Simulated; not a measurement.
Isoelectronic series with 53 electrons, each ion in its NIST ground configuration. All-electron calculation, Dirac Kohn-Sham, PBEsol, spin-unpolarised, spherical densities, point nucleus; open shells fill j = l - 1/2 first. Program: a radial shooting solver on a logarithmic mesh with Libxc functionals. Total energies (hartree) and orbital eigenvalues (Ry) (* marks an orbital that is empty in some or all of the ions):

ion    configuration  E (hartree)     5p1/2*     5s1/2*      4f7/2      4f5/2
Pt25+  [Kr] 4d10 4f7  -18164.3478  -47.23285  -50.60335  -57.01059  -57.36484
Au26+  [Kr] 4d10 4f7  -18735.9464  -50.39403  -53.88939  -61.15530  -61.54304
Hg27+  [Kr] 4d10 4f7  -19318.4314  -53.65607  -57.27752  -65.42850  -65.85188
Tl28+  [Kr] 4d10 4f7  -19911.9414  -57.01970  -60.76851  -69.82974  -70.29100
Pb29+  [Kr] 4d10 4f7  -20516.6213  -60.48570  -64.36319  -74.35863  -74.86008
Bi30+  [Kr] 4d10 4f7  -21132.6225  -64.05492  -68.06246  -79.01480  -79.55884
Po31+  [Kr] 4d10 4f7  -21760.1035  -67.72825  -71.86725  -83.79791  -84.38703
At32+  [Kr] 4d10 4f7  -22399.2304  -71.50665  -75.77859  -88.70765  -89.34445

Cost: 8 timed runs behind this took 0.15 s of wall time each, on one thread (processor not recorded).
